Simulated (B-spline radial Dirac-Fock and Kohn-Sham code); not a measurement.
## f′ and f″ of Np, 670.5 eV to 8.419 keV

These are calculated numbers from a radial atomic solver; the model is the dispersion relation over Dirac-Hartree-Slater subshell photoionisation cross sections, with the Kissel-Pratt high-energy constant (isolated atom, no bound-bound lines or fine structure). The forward scattering factor is f₀ + f′ + i f″.

The run's input, task.json:

```json
{"items": [{
  "Z": 93,
  "q": 0,
  "cfg": [[1, 0, 2], [2, 0, 2], [2, 1, 6], [3, 0, 2], [3, 1, 6], [3, 2, 10], [4, 0, 2], [4, 1, 6], [4, 2, 10], [4, 3, 14], [5, 0, 2], [5, 1, 6], [5, 2, 10], [5, 3, 4], [6, 0, 2], [6, 1, 6], [6, 2, 1], [7, 0, 2]],
  "A": 237,
  "rrms": 5.7436,
  "do": "dispersion",
  "hv": [670.5, 814.3, 1000.0, 1253.6, 1418.0, 1486.9, 1523.0, 2000.0, 2181.0, 2465.0, 2984.4, 3365.0, 3546.0, 4000.0, 4238.0, 4510.9, 5362.0, 5414.7, 5814.0, 6000.0, 6403.9, 6930.3, 8047.8, 8419.0, 9251.7, 9359.0, 12000.0, 12060.0, 13910.0, 15000.0, 15590.0, 17479.3, 22162.9, 24209.8, 29830.0, 30000.0, 34400.0, 40000.0, 43860.0, 45550.0, 64310.0, 65580.0, 70250.0, 72120.0],
  "edges": {"K": 118669.0, "L1": 22427.0, "L2": 21600.0, "L3": 17610.0, "M1": 5739.0, "M2": 5366.0, "M3": 4435.0, "M4": 3849.0, "M5": 3664.0, "N1": 1501.0, "N2": 1328.0, "N3": 1085.0, "N4": 816.0, "N5": 771.0, "N6": 414.0, "N7": 403.0, "O1": 338.0, "O2": 274.0, "O3": 206.0, "O4": 109.0, "O5": 101.0}
}]}
```

Command: `python xray2_run.py task.json out`

Edges near this range: M1 5739.0 eV, M2 5366.0 eV, M3 4435.0 eV, M4 3849.0 eV, M5 3664.0 eV, N1 1501.0 eV, N2 1328.0 eV, N3 1085.0 eV, N4 816.0 eV, N5 771.0 eV.

```
hν (eV)  λ (Å)   f′ (e)  f″ (e)
  670.5  18.49  -61.684  38.912
  814.3  15.23  -53.633  40.375
   1000  12.40  -40.005  38.200
 1253.6  9.890        ?       ?
   1418  8.744  -27.588  30.706
 1486.9  8.338  -26.741  29.311
   1523  8.141  -26.136  29.173
   2000  6.199  -21.872  21.882
   2181  5.685  -21.381  19.824
   2465  5.030  -21.299  17.160
 2984.4  4.154  -23.040  13.581
   3365  3.685  -26.906  11.668
   3546  3.496  -31.522  10.905
   4000  3.100  -26.383  31.114
   4238  2.926  -21.294  28.425
 4510.9  2.749  -18.836  30.150
   5362  2.312  -12.522  23.261
 5414.7  2.290  -11.193  24.342
   5814  2.133   -9.063  22.902
   6000  2.066   -7.985  21.894
 6403.9  1.936   -6.605  19.931
 6930.3  1.789   -5.527  17.758
 8047.8  1.541   -4.444  14.231
   8419  1.473   -4.278  13.303
```

Q: What are f′ and f″ at Mg Kα (1253.6 eV)?

A: f′ = -31.038 and f″ = 34.005 electrons. By the optical theorem f″ corresponds to a photoabsorption cross section 2 rₑ λ f″ = 1.90e+06 b.
